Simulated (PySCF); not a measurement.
**Hs(90+) (hassium, charge +90): Hartree-Fock from Schrödinger to Dirac-Coulomb**

Occupied: 1s1/2, 2s1/2, 2p1/2, 2p3/2, 3s1/2, 3p1/2, 3p3/2. Hartree-Fock calculated with PySCF 2.14 in an even-tempered Gaussian basis (19 s from 18 bohr⁻², ratio 2.3; 17 p from 22 bohr⁻², ratio 2.3), Gaussian nucleus throughout. NR is non-relativistic, sf-X2C the spin-free one-electron X2C Hamiltonian, X2C adds the bare one-electron spin-orbit term, X2C-SNSO screens it by Boettger's factors, DC is four-component Dirac-Coulomb, and the Gaunt term is added at first order (total energies over the DC spinors, levels after relaxing the spinors in that mean field). QED terms are absent. Levels marked empty are virtual spinors of this ion; the basis has s and p functions only, so 3d, which can lie below the n = 4 levels, is absent.

```json
{"level (eV)": "1s1/2", "NR": "-149476.2", "sf-X2C": "-183281.8", "X2C": "-183051.3", "X2C-SNSO": "-183061.8"}
{"level (eV)": "2s1/2", "NR": "-33673.5", "sf-X2C": "-43720.2", "X2C": "-43651.0", "X2C-SNSO": "-43654.0"}
{"level (eV)": "2p1/2", "NR": "-33040.6", "sf-X2C": "-35819.6", "X2C": "-42875.8", "X2C-SNSO": "-42675.1"}
{"level (eV)": "2p3/2", "NR": "-33040.6", "sf-X2C": "-35819.6", "X2C": "-33712.9", "X2C-SNSO": "-33748.4"}
{"level (eV)": "3s1/2", "NR": "-13973.4", "sf-X2C": "-17065.7", "X2C": "-17045.7", "X2C-SNSO": "-17046.6"}
{"level (eV)": "3p1/2", "NR": "-13695.6", "sf-X2C": "-14815.5", "X2C": "-16696.6", "X2C-SNSO": "-16645.0"}
{"level (eV)": "3p3/2", "NR": "-13695.6", "sf-X2C": "-14815.5", "X2C": "-14225.3", "X2C-SNSO": "-14235.4"}
{"level (eV)": "4s1/2 (empty)", "NR": "-7461.2", "sf-X2C": "-8719.8", "X2C": "-8714.6", "X2C-SNSO": "-8714.8"}
{"level (eV)": "4p1/2 (empty)", "NR": "-7349.5", "sf-X2C": "-7859.4", "X2C": "-8575.8", "X2C-SNSO": "-8556.5"}
{"level (eV)": "4p3/2 (empty)", "NR": "-7349.5", "sf-X2C": "-7859.4", "X2C": "-7630.8", "X2C-SNSO": "-7634.7"}
```

Q: Where do the four-component calculations put these levels?

A: 1s1/2: DC -183443.6, DC+Gaunt -182504.7; 2s1/2: DC -43727.3, DC+Gaunt -43602.2; 2p1/2: DC -42758.1, DC+Gaunt -42558.1; 2p3/2: DC -33789.4, DC+Gaunt -33682.0; 3s1/2: DC -17064.9, DC+Gaunt -17032.8; 3p1/2: DC -16667.5, DC+Gaunt -16617.6; 3p3/2: DC -14245.4, DC+Gaunt -14217.2; 4s1/2 (empty): DC -8721.4, DC+Gaunt -8708.8; 4p1/2 (empty): DC -8565.1, DC+Gaunt -8546.1; 4p3/2 (empty): DC -7638.3, DC+Gaunt -7627.4 (eV).

| Hamiltonian | E (hartree) | E − E(DC) (hartree) | CPU seconds |
| --- | --- | --- | --- |
| NR | -26623.0076 | 4998.8935 | 1.2 |
| sf-X2C | -31326.9892 | 294.9120 | 0.89 |
| X2C | -31601.3628 | 20.5384 | 0.5 |
| X2C-SNSO | -31588.9059 | 32.9953 | 0.69 |
| DC | -31621.9012 | 0.0000 | 38 |
| DC+Gaunt | -31559.0712 | 62.8299 | 66 |

Weight of the small component: 1s1/2 0.188, 2s1/2 0.0464, 2p1/2 0.0467, 2p3/2 0.0366, 3s1/2 0.0178, 3p1/2 0.0177, 3p3/2 0.0150, 4s1/2 0.00893, 4p1/2 0.00886, 4p3/2 0.00774.

Koopmans' value for the highest occupied level at DC+Gaunt: 14217.2 eV, against an ionisation energy of 14200 ± 300 eV (theoretical estimate listed by NIST; NIST Atomic Spectra Database, ionization energies); the former lacks relaxation, correlation, QED and recoil.

The whole ladder took 110 s of wall time on 1 thread of Intel(R) Xeon(R) Platinum 8259CL CPU @ 2.50GHz (shared host), launched as `OMP_NUM_THREADS=1 python relrun2.py TASK.json OUT` (a driver that calls PySCF for each Hamiltonian).
